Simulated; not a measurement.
Q: Hs2+, configuration [Rn] 5f14 6d4 7s1 7d1 (not the ground configuration). Method: Dirac Kohn-Sham, PBEsol, spin-unpolarised, spherical densities, point nucleus; open shells fill j = l - 1/2 first; computed with a radial shooting solver on a logarithmic mesh with Libxc functionals. Some entries of the table are withheld. Estimate them.

orbital  occ.  eigenvalue (eV)  <r> (bohr)  <r^2> (bohr^2)
1s1/2       2        -174467.1     0.01045       0.0001582
2s1/2       2        -34845.75     0.04297        0.002268
2p1/2       2        -33719.75     0.03383        0.001495
2p3/2       4        -24857.39     0.04656        0.002648
3s1/2       2        -9245.958      0.1135             (1)
3p1/2       2        -8745.136      0.1056         0.01318
3p3/2       4        -6619.227      0.1283         0.01918
3d3/2       4        -5899.861      0.1095         0.01409
3d5/2       6        -5521.841      0.1158         0.01562
4s1/2       2        -2596.678      0.2439         0.06742
4p1/2       2        -2363.285      0.2403             (2)
4p3/2       4        -1766.588      0.2823             (3)
4d3/2       4        -1420.881      0.2742             (4)
4d5/2       6        -1321.351      0.2856             (5)
4f5/2       6        -866.4467      0.2656             (6)
4f7/2       8        -837.6292      0.2709             (7)
5s1/2       2        -662.1844      0.4867          0.2652
5p1/2       2        -562.0227      0.4977          0.2786
5p3/2       4        -396.3199      0.5825          0.3810
5d3/2       4        -255.5018      0.6226          0.4397
5d5/2       6        -231.7237      0.6492          0.4780
6s1/2       2        -129.4434       1.024           1.168
6p1/2       2         -96.0781       1.109             (8)
5f5/2       6              (9)      0.7927          0.7379
6p3/2       4         -65.0714       1.348            (10)
5f7/2       8             (11)      0.8131          0.7774
6d3/2       4         -29.0007       1.775           3.592
7s1/2       1         -27.4783       2.412           6.482
6d5/2       0         -26.5636       1.878           4.022
7d3/2       1          -8.8376       4.919           26.95
7d5/2       0          -8.5290       5.086           28.78

A: 
(1) 3s1/2 <r^2> (bohr^2): 0.01493
(2) 4p1/2 <r^2> (bohr^2): 0.06602
(3) 4p3/2 <r^2> (bohr^2): 0.09062
(4) 4d3/2 <r^2> (bohr^2): 0.08664
(5) 4d5/2 <r^2> (bohr^2): 0.09376
(6) 4f5/2 <r^2> (bohr^2): 0.08154
(7) 4f7/2 <r^2> (bohr^2): 0.08471
(8) 6p1/2 <r^2> (bohr^2): 1.377
(9) 5f5/2 eigenvalue (eV): -69.3932
(10) 6p3/2 <r^2> (bohr^2): 2.036
(11) 5f7/2 eigenvalue (eV): -64.8983

Run time: the calculation behind this took 0.34 s on one thread (processor not recorded).
